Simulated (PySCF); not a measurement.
In(H)(F)2(NH3) (F2H4InN), SMILES N.[F][InH][F] (of its parts, which are bonded in the computed structure), neutral, multiplicity 1.

The structure is a stationary point at B3LYP-D3(BJ)/def2-SVP. The def2 effective core potentials stand for the cores of In; spin–orbit coupling is left out.

These are PBE/def2-TZVP run with PySCF values and carry that method's errors.

Computed frontier levels, gap, dipole moment and polarisability:
```
Property                                                                                                         Result
---------------------------------------------------------------------------------------------  ------------------------
highest occupied level                                                                                         -7.30 eV
lowest empty level                                                                                             -1.61 eV
orbital gap                                                                                                     5.69 eV
dipole moment                                                                                                    5.21 D
quadrupole, principal values (traceless, Buckingham form, about the centre of nuclear charge)  -13.11, -4.60, 17.71 D·Å
mean static polarisability                                                                         45.7 bohr³ (6.77 Å³)
polarisability, principal values                                                                 42.4, 42.6, 52.0 bohr³
```
